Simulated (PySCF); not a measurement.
# Structure revision by computed shifts

A compound C₇H₈ClN gives the data below (simulated from a calculation) and was assigned the structure `Cc1cc(N)ccc1Cl`.

¹³C{¹H} NMR (computed): δ 155.3 (C), 146.8 (C), 136.2 (CH), 133.4 (CH), 132.6 (CH), 130.1 (CH), 54.1 (CH2).

¹H NMR (500 MHz, computed): δ 7.58 (m, 1H), 7.47 (m, 1H), 7.43 (s, 1H), 7.27 (d, 1H), 3.80 (s, 2H), 0.71 (br s, 2H).

Level of theory: geometry from GFN2-xTB, NMR shieldings at PBE0/pcSseg-1/GIAO, in PySCF 2.14.0 with density-fitted response routines (rapidly exchanging positions averaged, gas phase, no relativistic terms, a single conformation).

δ = σ(ref) − σ, references computed at the same level: TMS for ¹H (σ = 31.72 ppm) and ¹³C (σ = 186.93 ppm).

Task: Compare with the shifts computed for the proposed structure, pairing carbons in order of shift.

Result: Mapped SMILES: `[CH3:1][c:2]1[cH:3][c:4]([NH2:5])[cH:6][cH:7][c:8]1[Cl:9]`. Hydrogens are named by the atom that carries them.

```tsv
atom	computed for proposal	given list	difference
C4	150.8	155.3	-4.5
C2	143.2	146.8	-3.6
C7	136.0	136.2	-0.2
C8	131.9	133.4	-1.5
C3	118.3	132.6	-14.3
C6	115.1	130.1	-15.0
C1	24.0	54.1	-30.1
```

The rms difference is 14.0 ppm and the largest -30.1 ppm at C1 (methyl carbon on an aromatic ring). The carbon types in order of shift don't match either: C, C, CH, C, CH, CH, CH3 for the proposal against C, C, CH, CH, CH, CH, CH2 in the data. The proposal doesn't fit.

Task: Which isomer fits?

Result: `NCc1cccc(Cl)c1`.

1. Carbon types of the structure: 2 × C, 4 × CH, 1 × CH2, leaving 2 H on heteroatoms.
2. δC 155.3: substituted aromatic carbon.
3. δC 146.8: aromatic carbon bearing chlorine.
4. δC 136.2, 133.4, 132.6, 130.1: aromatic CH; the aromatic region.
5. δH 3.80: hydrogen on an sp3 CH2 bonded to N, on an aromatic ring; its carbon carries N, an electronegative neighbour.

Other isomers checked: Cc1cccc(Cl)c1N (rms 14.8 ppm).

The data come from this structure; uniqueness wasn't tested.

OH/NH shifts are gas-phase values; hydrogen bonding in solution moves them, usually downfield. Carbons that carry Cl, above all several Cl atoms, come out too deshielded, partly because spin–orbit coupling is missing. Shifts are as computed. Against solution values, carbons near 30 ppm lie about +3 ppm off and those near 130 ppm about +5 ppm; carbons on Cl a further +6 ppm (rms about the fit 2.1 ppm; single classes can miss by 10 ppm). Of 1328 compounds with measured shifts, 309 miss one by over three times the rms of a fit or turn the order of signals round; such compounds aren't used in these exercises. Signals without a measured value on file couldn't be tested in this way; 1H shifts scatter by 0.2 ppm about their fit, and single ones miss by 0.5 ppm. No couplings were computed; multiplicities are counted from neighbouring protons, with m where these are inequivalent, close in shift, in a saturated or five-membered ring or joined by F or P, and br s for small geminal =CH2 splittings.

Cost: 3 timed runs behind this (PBE0/pcSseg-1 NMR shielding; inputs of 17 atoms) took 30 s to 2 min of wall time each, on one thread of Arm Neoverse N1 or Arm Neoverse V2 (where recorded). Some hosts were shared with other jobs.
